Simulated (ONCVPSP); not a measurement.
Plane-wave convergence, ONCV potential for tellurium (Te)

tellurium, optimised norm-conserving Vanderbilt (ONCV), made with ONCVPSP 4.0.1 (LDA (Perdew-Wang 92), scalar-relativistic). Core [Kr], reference 4d10 5s2 5p3.75 (charge +0.25). Waves: 5s: rc 1.75 bohr, ncon 4, nbas 8, qcut 3.3 1/bohr, 3 projectors, debl 3.4 Ha; 5p: rc 1.65 bohr, ncon 5, nbas 9, qcut 5.1 1/bohr, 2 projectors, debl 0.4 Ha; 4d: rc 1.00 bohr, ncon 4, nbas 7, qcut 8.3 1/bohr, 2 projectors, debl 2.5 Ha. Local part: polynomial inside 0.65 bohr (lpopt 5, dvloc0 0 Ha). Core correction: none.

Q: For each optimised wave give the share of its norm inside rc, the residual kinetic energy above qcut (Ha) and the cutoffs (Ha) for errors of 10, 1, 0.1 and 0.01 mHa per electron.

A:

```json
{"wave": "5s", "norm inside rc": "0.354", "residual KE": "9.2e-03", "10 mHa": "5.4", "1 mHa": "21.4", "0.1 mHa": "49.2", "0.01 mHa": "57.4"}
{"wave": "s projector 2", "norm inside rc": "0.097", "residual KE": "1.4e-01", "10 mHa": "12.7", "1 mHa": "30.9", "0.1 mHa": "72.0", "0.01 mHa": "85.3"}
{"wave": "s projector 3", "norm inside rc": "0.079", "residual KE": "4.6e-01", "10 mHa": "53.1", "1 mHa": "95.2", "0.1 mHa": "106.9", "0.01 mHa": "135.0"}
{"wave": "5p", "norm inside rc": "0.136", "residual KE": "1.3e-02", "10 mHa": "15.1", "1 mHa": "84.8", "0.1 mHa": "98.9", "0.01 mHa": "110.0"}
{"wave": "p projector 2", "norm inside rc": "0.041", "residual KE": "1.8e-03", "10 mHa": "1.8", "1 mHa": "17.5", "0.1 mHa": "109.6", "0.01 mHa": "127.6"}
{"wave": "4d", "norm inside rc": "0.590", "residual KE": "3.1e-02", "10 mHa": "42.0", "1 mHa": "143.2", "0.1 mHa": "173.1", "0.01 mHa": "225.1"}
{"wave": "d projector 2", "norm inside rc": "0.084", "residual KE": "1.1e-02", "10 mHa": "34.7", "1 mHa": "46.0", "0.1 mHa": "125.8", "0.01 mHa": "226.2"}
```

The occupied waves need 143 Ha and 173 Ha for 1 and 0.1 mHa. Note: ghosts flagged at negative energy: s at -250.0 eV, p at -680.4 eV, p at -104.1 eV; GHOST(+) flagged for s at 187.3 eV, p at 416.2 eV. A true bound ghost makes a file unfit for plane-wave use.

The ONCVPSP run behind this took 5.3 s of wall time on one thread (processor not recorded).
